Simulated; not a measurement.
All-electron atom: Lu+ in [Xe] 4f14 6s2.

Calculated with a radial shooting solver on a logarithmic mesh with Libxc functionals: scalar-relativistic Kohn-Sham, PBE, spin-polarised, spherical densities, point nucleus.

Energy parts (eV):
| part | energy |
|---|---|
| total | -396283.54 |
| kinetic | 433079.29 |
| electron-nucleus | -976010.98 |
| Hartree | 154808.67 |
| exchange-correlation | -8160.51 |

Orbitals (lengths in bohr, moments of r in powers of bohr; r(90%) holds 90 % of the orbital's charge):
1s: occ. 2; eigenvalue (eV) -63255.36; r(90%) 0.0351; <r> 0.01932
2s: occ. 2; eigenvalue (eV) -10774.83; r(90%) 0.127; <r> 0.08183
2p: occ. 6; eigenvalue (eV) -9479.161; r(90%) 0.119; <r> 0.07292
3s: occ. 2; eigenvalue (eV) -2448.617; r(90%) 0.312; <r> 0.2126
3p: occ. 6; eigenvalue (eV) -2059.875; r(90%) 0.318; <r> 0.2123
3d: occ. 10; eigenvalue (eV) -1593.538; r(90%) 0.299; <r> 0.1925
4s: occ. 2; eigenvalue (eV) -494.5226; r(90%) 0.687; <r> 0.4779
4p: occ. 6; eigenvalue (eV) -367.0037; r(90%) 0.739; <r> 0.5079
4d: occ. 10; eigenvalue (eV) -200.7571; r(90%) 0.823; <r> 0.5476
4f: occ. 14; eigenvalue (eV) -18.4734; r(90%) 1.24; <r> 0.7212
5s: occ. 2; eigenvalue (eV) -69.9709; r(90%) 1.69; <r> 1.169
5p: occ. 6; eigenvalue (eV) -40.4152; r(90%) 2.04; <r> 1.384
5d: occ. 0; eigenvalue (eV) -9.1852; r(90%) 3.79; <r> 2.367
6s: occ. 2; eigenvalue (eV) -11.0507; r(90%) 4.74; <r> 3.265
6p: occ. 0; eigenvalue (eV) -6.5593; r(90%) 6.18; <r> 4.226

The highest occupied level is 6s at -11.051 eV. Summed over all electrons, <r^2> = 56.44 bohr^2, which gives a Langevin (diamagnetic) susceptibility term of -44.7 x 10^-6 cm^3/mol. For comparison, the ionisation energy in NIST's Atomic Spectra Database is 14.13 eV (semi-empirical). In exact Kohn-Sham theory the highest level is minus the ionisation energy, but local and semilocal functionals leave it too shallow, through self-interaction and a potential that decays too fast; potentials with the right tail come closer. The density falls to 0.001 e/bohr^3 at r = 4.63 bohr.

Run time: the run behind this took 0.48 s (wall time) on one thread (processor not recorded).
